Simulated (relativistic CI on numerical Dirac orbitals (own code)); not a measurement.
Judd-Ofelt analysis for Fm6+

Method of calculation: Dirac-Coulomb-Breit CI, separate exchange-only KLI orbitals for each configuration, a model potential for QED, unscaled Slater integrals (own radial code, finite nucleus).

Configuration 5f8 alone, in intermediate coupling. Take Ω₂ = 1.3, Ω₄ = 2.92, Ω₆ = 4.21 (10⁻²⁰ cm²) and refractive index n = 2.05 as given. A_ED = 64π⁴e²ν³ n(n² + 2)²/[27h(2J + 1)] Σ Ω_λ |U^λ|², in Gaussian units with ν in cm⁻¹, and A_MD is n³ times the free-ion magnetic-dipole rate; a dash marks a rate that is forbidden or under 2 % of the level's free-ion decay.

Emitting level 5L_10 at 29399 cm⁻¹ (radiative decay alone: multiphonon quenching in a host is left out, and the level can lie too high or too low):

```tsv
To	ν (cm⁻¹)	U² squared	U⁴ squared	U⁶ squared	Free-ion A(M1) (s⁻¹)
7F_6	29399	0.0000	0.0003	0.4060	-
7F_4	22797	0.0000	0.0000	0.4581	-
7F_5	21497	0.0000	0.0000	0.0086	-
7F_3	17410	0.0000	0.0000	0.0000	-
7F_2	16817	0.0000	0.0000	0.0000	-
7F_1	14134	0.0000	0.0000	0.0000	-
7F_0	13790	0.0000	0.0000	0.0000	-
3H_6	6378	0.0000	0.0302	0.7093	-
7F_4	5212	0.0000	0.0000	0.4438	-
```

(1) Give the rates, branching ratios and the radiative lifetime.

Results:

(1) The rates are:

| To | λ (nm) | A_ED (s⁻¹) | A_MD (s⁻¹) | β (%) |
| --- | --- | --- | --- | --- |
| 7F_6 | 340 | 13100 | 0 | 64.2 |
| 7F_4 | 439 | 6900 | 0 | 33.7 |
| 7F_5 | 465 | 109 | 0 | 0.5 |
| 7F_3 | 574 | 0 | 0 | 0.0 |
| 7F_2 | 595 | 0 | 0 | 0.0 |
| 7F_1 | 708 | 0 | 0 | 0.0 |
| 7F_0 | 725 | 0 | 0 | 0.0 |
| 3H_6 | 1568 | 241 | 0 | 1.2 |
| 7F_4 | 1919 | 79.8 | 0 | 0.4 |

τ_rad = 4.89e-05 s. Computed level positions enter as ν³, so measured ones would change the rates. For the strongest line (340 nm) and an assumed effective width Δλ = 3.5 nm (300 cm⁻¹), the Füchtbauer-Ladenburg formula σ = λ⁴A/(8πcn²Δλ) gives a peak emission cross-section of 1.6 × 10⁻²⁰ cm².

The calculation behind this took 0.47 s of wall time on one thread (processor not recorded).
